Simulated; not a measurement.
Values are calculated unless marked as measured or tabulated.
Cf24+, 74 electrons, occupied as [Xe] 4f14 5d6.

Level of theory: scalar-relativistic Kohn-Sham, LB94 model potential, spin-polarised, spherical densities, finite nucleus; open shells are filled with parallel spins first (spin-orbit coupling, left out, can overturn this in heavy ions); Fermi nuclear charge, rms radius 5.84 fm (estimated from 0.836 A^(1/3) + 0.57 fm) (a radial shooting solver on a logarithmic mesh with Libxc functionals).

Energy parts (eV):
part                   energy
kinetic            1079191.01
electron-nucleus  -2237870.04
Hartree             282573.08
(The LB94 potential has no energy functional, so no total or exchange-correlation energy is given.)

Orbitals (lengths in bohr, moments of r in powers of bohr; <r^-3> diverges for s and p1/2):
orbital  occ.  eigenvalue (eV)  <1/r>      <r^2>  <r^-3>
1s up       1        -136508.2  138.2  0.0002173       -
1s down     1        -136508.2  138.2  0.0002173       -
2s up       1        -26683.35  32.62   0.003216       -
2s down     1        -26682.96  32.63   0.003216       -
2p up       3        -21767.45  26.25   0.002981   62820
2p down     3        -21767.13  26.25   0.002981   62820
3s up       1        -7331.250  11.95    0.02061       -
3s down     1        -7330.721  11.95    0.02061       -
3p up       3        -5986.431  10.19    0.02267   15640
3p down     3        -5985.942  10.19    0.02267   15630
3d up       5        -4929.820  9.378    0.01897    1634
3d down     5        -4928.950  9.378    0.01898    1634
4s up       1        -2371.878  5.242    0.09358       -
4s down     1        -2370.798  5.240    0.09366       -
4p up       3        -1933.130  4.538     0.1107    4265
4p down     3        -1932.378  4.534     0.1109    4257
4d up       5        -1530.172  4.109     0.1191   414.2
4d down     5        -1529.590  4.105     0.1193   413.5
4f up       7        -1119.177  3.789     0.1118   96.35
4f down     7        -1118.737  3.787     0.1120   96.23
5s up       1        -972.8612  2.509     0.3626       -
5s down     1        -972.5018  2.519     0.3607       -
5p up       3        -823.0076  2.184     0.4463    1229
5p down     3        -821.5919  2.194     0.4438    1244
5d up       5        -674.1008  1.927     0.5413   111.2
5d down     1        -671.9333  1.937     0.5382   112.9
6s up       0        -531.0111  1.405      1.104       -
6s down     0        -528.4015  1.401      1.107       -
6p up       0        -467.5810  1.266      1.327   501.6
6p down     0        -465.3567  1.261      1.331   497.8

The highest occupied level is 5d down at -671.93 eV. Spin moment in Bohr magnetons: 4. Summed over all electrons, <r^2> = 10.64 bohr^2, which gives a Langevin (diamagnetic) susceptibility term of -8.43 x 10^-6 cm^3/mol. The density falls to 0.001 e/bohr^3 at r = 1.61 bohr.

Cost: the run behind this needed 0.36 s (wall time) on one thread (processor not recorded).
